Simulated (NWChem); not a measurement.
```
               SMILES   formula  geometry optimised at
-  ------------------  --------  ---------------------
A          FC[SiH2]Cl  CH4ClFSi    PBE-D3(BJ)/def2-SVP
B  [OH][Bi]([OH])[OH]    BiH3O3          PBE0/def2-SVP
C  [OH][Ti](=[S])[Cl]   TiHSOCl          PBE0/def2-SVP
D        [NH2][Zn][I]    ZnNH2I          PBE0/def2-SVP
```

**Question.** Rank by static isotropic polarisability, lowest first, as NWChem gives it at PBE/def2-SVPD; def2 core potentials past Kr. Flexible species stand in one conformer each, which need not be the lowest.

**Answer.** A (57.7 bohr³), B (60.2 bohr³), D (73.3 bohr³), C (77.0 bohr³)
